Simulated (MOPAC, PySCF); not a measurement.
CH6B2O, SMILES `O(CB)B`, neutral singlet in the gas phase. 

Cartesian coordinates (Å):
```xyz
10

B     -1.6324    -0.5269     0.2980
C     -0.4968     0.3864    -0.2310
O      0.6961    -0.2900    -0.6493
B      1.8970    -0.0505    -0.1044
H     -2.6532    -0.0033     0.6213
H     -1.5056    -1.7058     0.3865
H     -0.8794     0.9534    -1.0918
H     -0.2581     1.1497     0.5259
H      2.8199    -0.6786    -0.5232
H      2.0124     0.7656     0.7681
```
Charge 0, multiplicity 1.

All levels are single points at this geometry (B3LYP-D3(BJ)/def2-TZVP); Pople sets use spherical d functions. Orbital energies aren't observables, and empty levels follow the basis.

| level | HOMO (eV) | LUMO (eV) | gap (eV) | dipole (D) | vertical IE, Delta-SCF (eV) |
|---|---|---|---|---|---|
| B3LYP-D3(BJ)/def2-TZVP in PySCF | -8.35 | -1.95 | 6.40 | 1.64 | 10.85 |
| M06-2X/def2-TZVP in PySCF | -9.96 | -0.76 | 9.20 | 1.61 | 11.15 |
| BP86/6-31G* in PySCF | -6.95 | -2.53 | 4.42 | 1.75 | – |
| PBE/6-31G* in PySCF | -6.82 | -2.46 | 4.37 | 1.74 | 10.27 |
| HF/6-31G* in PySCF | -12.12 | 2.61 | 14.73 | 1.70 | 10.29 |
| HF/STO-3G in PySCF | -10.04 | 6.35 | 16.39 | 1.72 | – |
| AM1 in MOPAC | -10.83 | 1.28 | 12.11 | 1.53 | – |
| PM3 in MOPAC | -11.73 | 0.04 | 11.77 | 1.68 | – |
| PM6 in MOPAC | -10.51 | -0.38 | 10.13 | 2.09 | – |
